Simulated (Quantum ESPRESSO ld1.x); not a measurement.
The run below uses ld1.x (Quantum ESPRESSO 7.5).

```
 &input
    zed=101.0,
    iswitch=1,
    rel=2,
    dft='RXC-VWN',
    config='[Kr] 4d10 4f7',
    rel_dist='energy',
    lsmall=.true.,
    prefix='ld1',
    max_out_wfc=37,
    file_charge='ld1.rho',
 /
```

Command: `OMP_NUM_THREADS=1 ld1.x < ld1.in > ld1.out`

Output (excerpt):

```
     Program LD1 v.7.5 starts

     --------------------------- All-electron run ----------------------------

     dirac relativistic calculation

     atomic number is101.00
     dft =RXC-VWN   lsd =0 sic =0 latt =0  beta=0.20 tr2=1.0E-14
     Exchange-correlation= RXC-VWN
                           (   3   2   0   0   0   0   0)
     mesh =2153 r(mesh) =  99.57185 a.u. xmin = -8.00 dx = 0.00800
     1 Ry =  13.60569312 eV, c = 137.03599908

     n l j   nl                  e(Ry)          e(Ha)          e(eV)
     Spin orbit split results
     1 0 0.5 1S 1( 2.00)    -10815.9478     -5407.9739   -147158.4670
     2 0 0.5 2S 1( 2.00)     -2222.6153     -1111.3077    -30240.2224
     2 1 0.5 2P 1( 2.00)     -2153.5012     -1076.7506    -29299.8760
     2 1 1.5 2P 1( 4.00)     -1707.6335      -853.8168    -23233.5378
     3 0 0.5 3S 1( 2.00)      -690.4518      -345.2259     -9394.0752
     3 1 0.5 3P 1( 2.00)      -659.6600      -329.8300     -8975.1309
     3 1 1.5 3P 1( 4.00)      -553.2191      -276.6096     -7526.9298
     4 0 0.5 4S 1( 2.00)      -286.3050      -143.1525     -3895.3777
     4 1 0.5 4P 1( 2.00)      -272.2215      -136.1107     -3703.7622
     4 1 1.5 4P 1( 4.00)      -240.1708      -120.0854     -3267.6898
     3 2 1.5 3D 1( 4.00)      -507.4961      -253.7481     -6904.8365
     3 2 2.5 3D 1( 6.00)      -487.0381      -243.5191     -6626.4913
     4 2 1.5 4D 1( 4.00)      -218.9229      -109.4615     -2978.5982
     4 2 2.5 4D 1( 6.00)      -212.9287      -106.4644     -2897.0429
     4 3 2.5 4F 1( 6.00)      -186.1155       -93.0578     -2532.2309
     4 3 3.5 4F 1( 1.00)      -184.2872       -92.1436     -2507.3556
     Averaged results
     1 0     1S 1( 2.00)    -10815.9478     -5407.9739   -147158.4670
     2 0     2S 1( 2.00)     -2222.6153     -1111.3077    -30240.2224
     2 1     2P 1( 6.00)     -1856.2561      -928.1280    -25255.6505
     3 0     3S 1( 2.00)      -690.4518      -345.2259     -9394.0752
     3 1     3P 1( 6.00)      -588.6994      -294.3497     -8009.6635
     4 0     4S 1( 2.00)      -286.3050      -143.1525     -3895.3777
     4 1     4P 1( 6.00)      -250.8543      -125.4272     -3413.0472
     3 2     3D 1(10.00)      -495.2213      -247.6107     -6737.8294
     4 2     4D 1(10.00)      -215.3264      -107.6632     -2929.6650
     4 3     4F 1( 7.00)      -185.0708       -92.5354     -2518.0165

     final scf error:  8.4E-15 reached in  28 iterations

     Etot =  -68553.072007 Ry,  -34276.536003 Ha, -932712.060361 eV

     Ekin =   89895.992125 Ry,   44947.996062 Ha, 1223097.281835 eV
     Encl = -173823.893610 Ry,  -86911.946805 Ha,-2364994.553897 eV
     Eh   =   16111.109791 Ry,    8055.554895 Ha,  219202.815682 eV
     Exc  =    -736.280312 Ry,    -368.140156 Ha,  -10017.603981 eV
```

Run on one thread of a shared host, so times are rough (Intel(R) Xeon(R) Processor @ 2.60GHz): 0.65 s of CPU time, 0.69 s wall, 28 iterations on 2153 mesh points.
